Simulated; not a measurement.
Reactions of `FB([SiH3])C[SiH3]`.

Isolated molecules relaxed with PBE0-D4/def2-TZVP; ΔE leaves out vibrations. CCSD(T)/CBS adds triple-zeta CCSD(T) − MP2 to the extrapolated MP2 energy (def2 sets, frozen cores). This one scheme is used for every species. DFT in def2-TZVPP. Elements past krypton have def2 core potentials. For As, Mg, Sn outer-core shells are correlated without core-valence functions, which leaves a few kJ/mol of doubt a bond. Scalar relativity is left out up to krypton. One conformer a species, not always the lowest.

```csv
reaction,B2PLYP (kcal/mol),CCSD(T)/CBS(def2) (kcal/mol)
`FB([SiH3])C[SiH3]` + `[OH][Sn][F]` → `[F][Sn][O][SiH3]` + `FBC[SiH3]`,-33.9,-32.6
`FB([SiH3])C[SiH3]` + `C[AsH][AlH2]` → `F[B]([AlH2])[SiH3]` + `C[AsH]C[SiH3]`,34.6,34.3
`FB([SiH3])C[SiH3]` + `N=CCCl` → `N=CC[SiH3]` + `FB(Cl)C[SiH3]`,-43.5,-42.9
`FB([SiH3])C[SiH3]` → `CB(F)[SiH3]` + `[SiH2]`,57.0,58.9
`FB([SiH3])C[SiH3]` + `[CH3][Al]([OH])[OH]` → `[CH3][Al]([OH])[O][SiH3]` + `FBC[SiH3]`,-33.9,-32.3
`FB([SiH3])C[SiH3]` + `[OH][Mg][O][SiH3]` → `[SiH3][O][Mg][O][SiH3]` + `CB(F)[SiH3]`,-27.9,-27.3
`FB([SiH3])C[SiH3]` + `COB(C)O` → `COB(C)O[SiH3]` + `FBC[SiH3]`,-27.9,-26.9
`FB([SiH3])C[SiH3]` → `B[SiH2][SiH](C)F`,6.8,5.9
`FB([SiH3])C[SiH3]` + H₂ → `FBC[SiH3]` + SiH₄,-12.8,-10.6
`FB([SiH3])C[SiH3]` + `C[SiH](N)S` → `C[SiH](S)N[SiH3]` + `FBC[SiH3]`,-19.8,-19.6
```

Largest T1 diagnostic: 0.018, for `[OH][Sn][F]`.

Wall times of runs on species here (2 to 15 atoms): PBE0-D4/def2-TZVPP single point (23 runs), 0.05 to 17 s each on 2 to 4 threads, plus one NVIDIA H100 GPU for 2 of the runs; PBE0-D4/def2-TZVP vibrational analysis (18 runs), 0.15 s to 3.7 min each on 2 to 4 threads. They ran on various AMD EPYC, Arm Neoverse and Intel Xeon processors (where recorded). Some hosts and some GPUs were shared with other jobs. The program was a development build.
